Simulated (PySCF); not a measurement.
A PySCF script (with the pyscf-properties extension) for the NMR shieldings of `InChI=1S/C3H10AsB3N2/c1-3-7-4-5-9(2)6-8-7/h3-6,8H,1H2,2H3`, on a GFN2-xTB geometry:

```python
import basis_set_exchange as bse
import numpy as np
from pyscf import gto, dft
from pyscf.prop import nmr

atoms = """
C     3.791766    0.112646   -0.324809
C     2.725735   -0.681776   -0.305535
B     1.250171   -0.177104   -0.381081
N     0.241527   -1.129700   -0.669331
B    -1.172208   -0.999996   -0.580720
N    -1.822059    0.150799   -0.037777
C    -3.257706    0.056295    0.212212
B    -1.162897    1.343844    0.338464
As    0.674051    1.733927   -0.306462
H     3.675792    1.187650   -0.388050
H     4.806164   -0.255825   -0.286840
H     2.905088   -1.754033   -0.244529
H     0.557028   -2.063265   -0.898710
H    -1.828973   -1.927581   -0.891821
H    -3.809562    0.641538   -0.527943
H    -3.495925    0.449179    1.201277
H    -3.595310   -0.977380    0.153974
H    -1.793057    2.138851    0.942459
H     1.300572    2.161181    1.002923
"""
names = dict.fromkeys(["C", "B", "N", "As", "H"], "pcSseg-1")
basis = {el: gto.basis.parse(bse.get_basis(n, elements=[el], fmt="nwchem")) for el, n in names.items()}
mol = gto.M(atom=atoms, basis=basis, charge=0, verbose=0)
mf = dft.RKS(mol, xc="PBE0")
mf.grids.level = 2
mf.grids.alignment = dft.numint.BLKSIZE   # the property module wants whole blocks of grid points
mf.conv_tol = 1e-9
mf.kernel()

calc = nmr.RKS(mf)   # GIAO
C = mf.mo_coeff
Co = C[:, mf.mo_occ > 0]
resp = mf.gen_response(singlet=True, hermi=2)
def vind(x):   # induced exchange potential for any number of trial vectors
    d = np.einsum("pi,xij,qj->xpq", C, 2 * x.reshape(-1, C.shape[1], Co.shape[1]), Co, optimize=True)
    return np.einsum("xpq,pi,qj->xij", resp(d - d.transpose(0, 2, 1)), C, Co, optimize=True).ravel()
mo1, _ = nmr.rhf.solve_mo1(calc, with_cphf=vind)
sigma = calc.kernel(mo1)
for i, s in enumerate(sigma):   # ppm
    print("%2d %-2s %9.2f" % (i, mol.atom_pure_symbol(i), np.trace(s) / 3))
```

Q: Give the expected output.

A: 
```
 0 C      36.84
 1 C      36.38
 2 B      44.07
 3 N     100.95
 4 B      68.60
 5 N      98.62
 6 C     138.99
 7 B      37.81
 8 As   1775.54
 9 H      25.12
10 H      25.06
11 H      25.17
12 H      25.40
13 H      26.88
14 H      27.97
15 H      28.24
16 H      28.36
17 H      24.63
18 H      28.38
```

These numbers come from an equivalent density-fitted implementation of the same equations, which agrees with the script to about 0.01 ppm for H and up to a few tenths of a ppm for heavy atoms, so last digits may differ.

Relativistic effects, spin–orbit coupling among them, are left out; they matter for As and for the light atoms bonded to it.

Size and cost of the density-fitted run: 227 basis functions, 110 s wall time on 1 thread of an Arm Neoverse N1, shared host; peak memory 1 GiB.
